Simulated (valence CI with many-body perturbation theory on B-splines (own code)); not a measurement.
**Forbidden lines of Rn22+**

Calculated by valence CI with perturbative core correlation (CI+MBPT): four valence electrons over a frozen Dirac-Fock core [Kr] 4d10 4f14, radial functions for each j: 11 s, 11 p, 10 d, 8 f, 5 g, 2 h, with the one-electron correlation potential Σ1, the two-electron term Σ2, the three-electron term Σ3, Breit, model QED; selected CI, second order for the rest, scaled by the run's own slope (own B-spline code, finite nucleus).

No measured levels were compared; by estimate levels hold to about 250 cm⁻¹ or 0.2 % of their energy and the worst to 1 %, as in measured heavy ions of charge 2 to 7. The list stops below the first excitations out of the core.

Lines 1 to 8 of 8 in falling wavelength, among levels below 757670 cm⁻¹, chosen from the decays that carry over 1 % of a level's rate. Wavelengths and rates use the calculated energies, so an error of 2000 cm⁻¹ moves a line at 29.72 nm by 0.59 % and its rate by three times that or more. Electric multipoles are in the length gauge, E1 and E2 with the static RPA response of the core. S is in atomic units (e²a₀⁴ for E2 and M2, e²a₀⁶ for E3), for M1 in squared Bohr magnetons. Weak lines are less certain than strong ones. Lines between different terms over intervals too small for the method are left out, as are lines whose strength nearly cancels.

Levels are named by their leading jj configuration (3d3/2^4 stands for four electrons in 3d with j = 3/2), which in mixed levels can hold well under half, so a name can repeat and another be missing.

```csv
λ vac (nm),Upper,Lower,Type,A (s⁻¹),S (a.u.)
31.04,(5s^2 5p1/2 5p3/2) J=1,(5s^2 5p1/2^2) J=0,M1,4.12e+05,1.37e+00
29.72,(5s^2 5p3/2^2) J=2,(5s^2 5p1/2 5p3/2) J=2,M1,3.47e+05,1.69e+00
29.72,(5s^2 5p3/2^2) J=2,(5s^2 5p1/2 5p3/2) J=2,E2,5.41e+04,5.60e-01
29.38,(5s^2 5p1/2 5p3/2) J=2,(5s^2 5p1/2^2) J=0,E2,2.91e+04,2.84e-01
28.20,(5s^2 5p3/2^2) J=2,(5s^2 5p1/2 5p3/2) J=1,M1,3.64e+05,1.51e+00
28.20,(5s^2 5p3/2^2) J=2,(5s^2 5p1/2 5p3/2) J=1,E2,2.71e+04,2.16e-01
26.58,(5s^2 5p3/2^2) J=0,(5s^2 5p1/2 5p3/2) J=2,E2,1.25e+05,1.48e-01
25.36,(5s^2 5p3/2^2) J=0,(5s^2 5p1/2 5p3/2) J=1,M1,9.23e+05,5.58e-01
```

The run behind this took 84 s of wall time on one thread of Arm Neoverse V2. The host was shared with other jobs.
